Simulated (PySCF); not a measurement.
## How methods differ on the ionisation energy of Es⁶⁹⁺

Es⁶⁹⁺ [Ar] 3d10 4s2 → Es⁷⁰⁺ [Ar] 3d10 4s1 [4s1/2^1, M_J = 1/2], as a difference of total energies. Calculation: PySCF 2.14, in an uncontracted even-tempered set (15 s from 14 bohr⁻², ratio 2.8; 14 p from 18 bohr⁻², ratio 2.8; 8 d from 32 bohr⁻², ratio 2.8; 4 f from 71 bohr⁻², ratio 3); the two-component X2C-1e Hamiltonian. Correlated levels: [Ne] frozen; the 76 highest virtual spinors dropped. "Screened" scales the spin-orbit matrix elements by Boettger's factors to mimic the two-electron term; Breit and QED terms are absent.

```
                    method  ionisation energy (eV)
           GHF (spin-free)                  5565.6
          GMP2 (spin-free)                  5568.2
 GHF (screened spin-orbit)                  5563.3
GMP2 (screened spin-orbit)                  5566.4
```

**Question.** How much does correlation contribute at GMP2 (screened spin-orbit)?

**Answer.** 5566.4 − (5563.3) = 3.1 eV, measured against GHF (screened spin-orbit).

Breit and QED terms and the two-electron picture change are absent.

For comparison: 5600 ± 50 eV (theoretical estimate listed by NIST; NIST Atomic Spectra Database, ionization energies).
